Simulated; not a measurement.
Reaction (formal hydrolysis of a B–O bond): `CCOB(C)F` + H₂O → `CB(O)F` + `CCO`

Program: an electronic-structure code. Geometries: PBE0-D4/def2-TZVP. ΔE: electronic, gas phase. CBS: MP2 limit from def2 TZ/QZ plus the TZ coupled-cluster correction, frozen cores. This one scheme is used for every species. Functionals use def2-TZVPP. B3LYP here is the variant with VWN-RPA as its local correlation; programs differ in this. Each species was taken in one conformer, which may not be the lowest.

```tsv
level	ΔE (kJ/mol)	difference from CCSD(T)/CBS
PBE-D4	1.2	-6.3
r2SCAN-D4	2.2	-5.3
PBE0-D4	1.8	-5.7
B3LYP-D4	3.9	-3.6
ωB97X-V	2.4	-5.1
ωB97M-V	2.5	-5.0
B2PLYP	1.0	-6.5
PBE	-2.8	-10.3
r2SCAN	0.7	-6.8
PBE0	-1.8	-9.3
B3LYP	-2.1	-9.6
HF/def2-TZVPP	-2.3	-9.8
MP2/def2-TZVPP	5.6	-1.9
SCS-MP2/def2-TZVPP	4.1	-3.4
CCSD/def2-TZVPP	3.7	-3.8
CCSD(T)/def2-TZVPP	4.9	-2.6
HF/def2-QZVPP	-1.6	-9.1
MP2/def2-QZVPP	7.3	-0.2
SCS-MP2/def2-QZVPP	5.6	-1.9
HF/CBS(def2)	-1.5	-9.0
MP2/CBS(def2)	8.2	0.7
CCSD/CBS(def2)	6.3	-1.2
CCSD(T)/CBS	7.5	0
```

Largest T1 diagnostic among the species: 0.012.

In def2-TZVPP, CCSD(T) changes the Hartree–Fock value by +7.2 kJ/mol (the triples alone add +1.2 kJ/mol) and MP2 changes it by +7.9 kJ/mol. The D4 term adds +6.0 kJ/mol with B3LYP and +3.6 kJ/mol with PBE0; it sums over pairs of atoms, weighted by their polarisabilities, and B3LYP, whose exchange is more repulsive, gets the larger term.

CCSD(T)/CBS has its own doubt, a few kJ/mol and more with outer-core shells, so smaller differences from it don't rank the levels.

Wall times of runs on species here (3 to 14 atoms): CCSD(T)/def2-QZVPP single point, 1.4 s on 2 threads; r2SCAN-D4/def2-TZVPP single point (4 runs), 0.45 to 6 s each on 2 threads, plus one NVIDIA H100 GPU for one of the runs; B97M-V/def2-TZVPP single point (3 runs), 0.55 to 11 s each on 2 threads; PBE0-D4/def2-TZVP vibrational analysis (3 runs), 0.8 s to 2.2 min each on 2 threads. The processor was AMD EPYC 7R13 (where recorded). Some hosts and some GPUs were shared, and the program was a development build.
